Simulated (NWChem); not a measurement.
|  | SMILES | formula | geometry optimised at |
|---|---|---|---|
| A | [SnH][I] | SnHI, singlet | PBE0/def2-SVP |
| B | [Ge]([NH2])[SH] | GeNH3S, singlet | PBE0/def2-SVP |
| C | [F][Rb] | RbF | PBE-D3(BJ)/def2-SVP |
| D | [GeH3][SiH2]F | GeSiH5F | PBE0/def2-SVP |

**Question.** Rank by lowest singlet excitation energy, lowest first, as NWChem gives it at PBE/def2-SVPD, TDA; def2 core potentials past Kr. Flexible species stand in one conformer each, which need not be the lowest.

**Answer.** A (2.13 eV), C (3.05 eV), B (4.37 eV), D (6.08 eV)
